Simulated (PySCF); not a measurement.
Magnetic shielding above rings: a mixed set.

NICS = −σ at a ghost point: NICS(0) at the centroid of the ring atoms, NICS(1) 1 Å to either side along the normal of their mean plane, zz for the tensor component along that normal. Level: GIAO PBE0/pcSseg-1 (PySCF, non-relativistic, gas phase) on the GFN2-xTB geometries, one conformer each. Atom numbers follow the mapped SMILES.

Question: Order these rings by mean NICS(1)zz, lowest (most negative) first (ppm).
A. ring C3–C4–C5–C6–C7–C11 in `[CH3:1][S:2][c:3]1[cH:4][cH:5][cH:6][c:7]([C:8](=[O:9])[F:10])[cH:11]1`
B. ring C1–N2–N3–C4–C5 in `[CH:1]1=[N:2][NH:3][CH2:4][CH2:5]1`
C. ring Si4–Si5–Si6–Si7 in `[CH3:1]/[CH:2]=[CH:3]/[SiH:4]1[SiH2:5][SiH2:6][SiH2:7]1`
D. ring C2–C3–P4–C6–C7 in `[CH3:1][C:2]1=[CH:3][P@@H:4](=[S:5])[CH:6]=[CH:7]1`
E. ring C3–C4–C5–S6–C7 in `[CH3:1][PH:2][c:3]1[cH:4][cH:5][s:6][cH:7]1`
F. ring C1–N2–C3–C4–C5 in `[CH:1]1=[N:2][CH2:3][CH2:4][CH2:5]1`
G. ring C9–S10–N11–N12–C13 in `[F:1][C:2]([F:3])([F:4])[c:5]1[cH:6][cH:7][cH:8][c:9]2[s:10][n:11][n:12][c:13]12`

Answer: G (-30.3), E (-26.8), A (-25.0), F (-6.5), B (-5.2), D (-2.0), C (7.4).

```csv
SMILES,ring,NICS(0),NICS(1),NICS(1)zz,HOMA,rms pucker (Å),ring atoms with four or more neighbours
FC(F)(F)c1cccc2snnc12,5-membered ring with 2 N and S; formal bonds all aromatic,-11.6,-13.0,-30.3,–,0.00,0
CPc1ccsc1,5-membered ring with S; formal bonds all aromatic,-12.4,-11.4,-26.8,0.77,0.00,0
CSc1cccc(C(=O)F)c1,6-membered carbocycle; formal bonds all aromatic,-7.8,-10.5,-25.0,0.99,0.00,0
C1=NCCC1,"5-membered ring with N; formal bonds 1 double, 4 single",-2.1,-3.7,-6.5,–,0.00,3
C1=NNCC1,"5-membered ring with 2 N; formal bonds 1 double, 4 single",-3.5,-3.0,-5.2,–,0.06,2
CC1=C[P@@H](=S)C=C1,"5-membered ring with P; formal bonds 2 double, 3 single",-0.7,-3.5,-2.0,–,0.02,1
C/C=C/[SiH]1[SiH2][SiH2][SiH2]1,4-membered ring with 4 Si; formal bonds all single,3.4,-0.2,7.4,–,0.02,4
```

NICS(0) gives another order. The isotropic NICS(1) gives another order. HOMA uses Krygowski's 1993 parameters; it is left out where a ring has a four-coordinate atom, a triple bond, no multiple bond or a kind of bond without parameters. NICS(1) and NICS(1)zz are means over the two faces.

Run times: 7 timed runs behind this (PBE0/pcSseg-1 NMR shielding; inputs of 11 to 19 atoms) needed 6.8 s to 2.3 min of wall time each (median 59 s), on one thread of Arm Neoverse V1 or Arm Neoverse V2 (where recorded). Some machines were shared, so the times are rough.
